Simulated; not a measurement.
Species: Sm3+. Configuration: [Xe] 4f5 (the NIST ground configuration). Method: scalar-relativistic Kohn-Sham, PBE, spin-unpolarised, spherical densities, finite nucleus; Fermi nuclear charge, rms radius 5.0819 fm; computed with a radial shooting solver on a logarithmic mesh with Libxc functionals.

Local quantities along the radius. ELF = 1/(1 + alpha^2) is the electron localisation function; alpha = (tau - tau_W)/tau_unif compares the Pauli kinetic energy density with that of the uniform gas; 4 pi r^2 rho is in e/bohr; r v_xc is r times the local exchange-correlation potential (hartree bohr); -r V(r) is the screened charge that the Kohn-Sham potential presents (atomic units). tau is taken from the large components.

r (bohr)	ELF	alpha	4 pi r^2 rho	r v_xc	-r V(r)
0.001231	0.999	0.02428	5.096	-0.1245	61.62
0.00141	0.999	0.02471	6.352	-0.1324	61.56
0.001628	0.999	0.02536	7.992	-0.1423	61.48
0.001866	0.999	0.02620	9.889	-0.1532	61.40
0.002137	0.999	0.02729	12.18	-0.1656	61.30
0.002468	0.999	0.02879	15.11	-0.1806	61.18
0.002828	0.999	0.03060	18.42	-0.1964	61.05
0.00324	0.999	0.03290	22.30	-0.2140	60.91
0.003742	0.999	0.03602	27.08	-0.2346	60.73
0.004287	0.998	0.03982	32.25	-0.2557	60.54
0.004951	0.998	0.04505	38.38	-0.2799	60.31
0.005672	0.997	0.05155	44.73	-0.3043	60.06
0.006499	0.996	0.06017	51.46	-0.3298	59.78
0.007505	0.995	0.07262	58.74	-0.3579	59.44
0.008599	0.992	0.08895	65.45	-0.3848	59.08
0.009851	0.988	0.1119	71.58	-0.4115	58.67
0.01138	0.979	0.1474	76.94	-0.4387	58.18
0.01303	0.963	0.1973	80.50	-0.4625	57.66
0.01493	0.931	0.2721	82.24	-0.4836	57.09
0.01725	0.866	0.3931	81.99	-0.5024	56.40
0.01976	0.758	0.5645	80.02	-0.5164	55.68
0.02264	0.608	0.8033	77.04	-0.5273	54.88
0.02614	0.449	1.109	73.99	-0.5365	53.93
0.02995	0.352	1.358	72.60	-0.5460	52.95
0.03432	0.326	1.438	73.94	-0.5654	51.87
0.03963	0.376	1.288	79.11	-0.6109	50.64
0.0454	0.485	1.031	87.18	-0.6771	49.38
0.05202	0.612	0.7959	96.67	-0.7505	48.01
0.06008	0.710	0.6386	105.3	-0.8200	46.43
0.06883	0.745	0.5844	109.0	-0.8690	44.82
0.07949	0.715	0.6319	106.5	-0.8979	42.99
0.09107	0.611	0.7983	98.67	-0.9032	41.15
0.1043	0.458	1.089	89.01	-0.8939	39.20
0.1205	0.346	1.375	82.00	-0.8893	37.04
0.138	0.358	1.338	81.95	-0.9328	34.94
0.1582	0.483	1.034	87.69	-1.035	32.81
0.1827	0.648	0.7365	94.49	-1.146	30.50
0.2093	0.738	0.5965	94.53	-1.211	28.29
0.2398	0.737	0.5973	84.57	-1.215	26.08
0.2769	0.601	0.8153	65.95	-1.151	23.75
0.3172	0.346	1.375	48.65	-1.050	21.56
0.3634	0.214	1.919	38.99	-0.9646	19.39
0.4197	0.322	1.452	38.84	-1.082	17.28
0.4809	0.577	0.8570	43.22	-1.231	15.35
0.5509	0.719	0.6256	45.12	-1.332	13.47
0.6363	0.721	0.6228	40.65	-1.348	11.62
0.729	0.617	0.7872	31.94	-1.284	10.04
0.8351	0.441	1.126	22.89	-1.181	8.660
0.9645	0.306	1.504	16.09	-1.084	7.426
1.105	0.322	1.451	12.62	-1.063	6.491
1.276	0.477	1.048	10.58	-1.099	5.717
1.462	0.632	0.7631	8.774	-1.109	5.125
1.675	0.695	0.6620	6.591	-1.063	4.640
1.935	0.660	0.7183	4.179	-0.9452	4.225
2.216	0.530	0.9424	2.305	-0.7859	3.909
2.539	0.320	1.458	1.071	-0.6432	3.690
2.932	0.117	2.743	0.3895	-0.5579	3.572
3.36	0.028	5.920	0.1214	-0.4752	3.479
3.849	0.004	15.47	0.02994	-0.3490	3.350
4.445	0.000	54.17	0.005124	-0.2130	3.213
5.093	0.000	224.7	0.0007255	-0.1177	3.118

On this mesh the ELF has minima near r = 0.034, 0.12, 0.36, 0.96 bohr, which separate the shells, and maxima near 0.069 (0.75), 0.21 (0.74), 0.64 (0.72), 1.7 (0.70).

The calculation behind this took 0.12 s of wall time on one thread of Arm Neoverse V2. The host was shared with other jobs, which can slow a run.
